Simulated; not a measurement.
Values are calculated unless marked as measured or tabulated.
Mean orbital radii <r> (bohr) of the rutherfordium ion Rf+, [Rn] 5f14 6d1 7s2, at several levels of relativity; Dirac values are averaged over j with weights 2j + 1. Spin-unpolarised spherical Kohn-Sham, PBE, point nucleus unless stated (finite: rms radius 5.9532 fm), a radial shooting solver on a logarithmic mesh with Libxc functionals. A level marked "c x" has the speed of light scaled by that factor and shares open shells by 2j + 1; other Dirac levels either fill j = l - 1/2 first or share by 2j + 1.

4p: non-rel. 0.3092; scalar-rel. 0.2876; Dirac, low j first 0.2843; Dirac, 2j+1 shares, finite nucleus 0.2843; change of magnitude, last against first (%) -8.06
4d: non-rel. 0.3015; scalar-rel. 0.2969; Dirac, low j first 0.2971; Dirac, 2j+1 shares, finite nucleus 0.2971; change of magnitude, last against first (%) -1.45
4f: non-rel. 0.2813; scalar-rel. 0.2851; Dirac, low j first 0.2857; Dirac, 2j+1 shares, finite nucleus 0.2856; change of magnitude, last against first (%) +1.54
5s: non-rel. 0.6231; scalar-rel. 0.5242; Dirac, low j first 0.5249; Dirac, 2j+1 shares, finite nucleus 0.5261; change of magnitude, last against first (%) -15.57
5p: non-rel. 0.6425; scalar-rel. 0.5998; Dirac, low j first 0.5946; Dirac, 2j+1 shares, finite nucleus 0.5946; change of magnitude, last against first (%) -7.46
5d: non-rel. 0.6931; scalar-rel. 0.6882; Dirac, low j first 0.6898; Dirac, 2j+1 shares, finite nucleus 0.6897; change of magnitude, last against first (%) -0.49
6s: non-rel. 1.398; scalar-rel. 1.137; Dirac, low j first 1.141; Dirac, 2j+1 shares, finite nucleus 1.144; change of magnitude, last against first (%) -18.15
5f: non-rel. 0.8808; scalar-rel. 0.9398; Dirac, low j first 0.9455; Dirac, 2j+1 shares, finite nucleus 0.9447; change of magnitude, last against first (%) +7.26
6p: non-rel. 1.558; scalar-rel. 1.453; Dirac, low j first 1.441; Dirac, 2j+1 shares, finite nucleus 1.440; change of magnitude, last against first (%) -7.55
6d: non-rel. 2.258; scalar-rel. 2.451; Dirac, low j first 2.473; Dirac, 2j+1 shares, finite nucleus 2.459; change of magnitude, last against first (%) +8.91
7s: non-rel. 3.623; scalar-rel. 3.022; Dirac, low j first 3.036; Dirac, 2j+1 shares, finite nucleus 3.036; change of magnitude, last against first (%) -16.21
7p (empty): non-rel. 4.364; scalar-rel. 4.289; Dirac, low j first 4.246; Dirac, 2j+1 shares, finite nucleus 4.228; change of magnitude, last against first (%) -3.13

Time and hardware: 4 timed runs behind this took 0.16 to 0.24 s of wall time each, on one thread of Arm Neoverse V2. The hosts were shared with other jobs, which can slow a run.
